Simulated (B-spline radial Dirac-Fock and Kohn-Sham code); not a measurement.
## Auger decay of the M5 hole in Ac³⁺

System: the Ac³⁺ ion, configuration [Xe] 4f14 5d10 6s2 6p6, inside a Watson sphere of charge -3 and radius 2.4 Å (a model of the Madelung potential; inside it an electron's potential energy is raised by 18.0 eV).

Input of the calculation (task.json; shells as n, l, electrons):

```json
{"items": [{
  "Z": 89,
  "q": 3,
  "cfg": [[1, 0, 2], [2, 0, 2], [2, 1, 6], [3, 0, 2], [3, 1, 6], [3, 2, 10], [4, 0, 2], [4, 1, 6], [4, 2, 10], [4, 3, 14], [5, 0, 2], [5, 1, 6], [5, 2, 10], [6, 0, 2], [6, 1, 6]],
  "A": 227,
  "rrms": 5.6697,
  "watson": [-3, 2.4],
  "do": ["binding", "quiet", "decay"],
  "holes": ["K", "L1", "L2", "L3", "M1", "M2", "M3", "M4", "M5", "N1", "N2", "N3", "N4", "N5", "N6", "N7"]
}]}
```

Launch: `python xray_run.py task.json out`

These are calculated numbers from an atomic code on a B-spline grid; the model is a relativistic independent-particle model: LDA orbitals of the hole state, radiative multipoles to third order, Auger rates from the Coulomb interaction with a continuum orbital, Dirac-Fock energies. Kinetic energies are configuration averages from the vacuum level; the two-hole energies are estimated from single-hole states.

```csv
transition,kinetic energy (eV),width (meV),share (%)
M5-N1N5,1248.6,109,3.4
M5-N2N5,1402.1,111,3.4
M5-N3N5,1597.9,163,5.0
M5-N4N5,1843.6,233,7.2
M5-N5N5,1880.0,258,8.0
M5-N4N7,2180.6,137,4.2
M5-N5N6,2207.8,213,6.6
M5-N5N7,2218.8,345,10.7
M5-N6N7,2544.3,591,18.2
M5-N7N7,2553.9,404,12.5
```

The listed channels hold 79 % of the non-radiative rate. Summed by principal shells, of 3.24 eV in all: MNN 85.8 %, MNO 12.8 %, MNP 0.7 %, MOO 0.7 %.
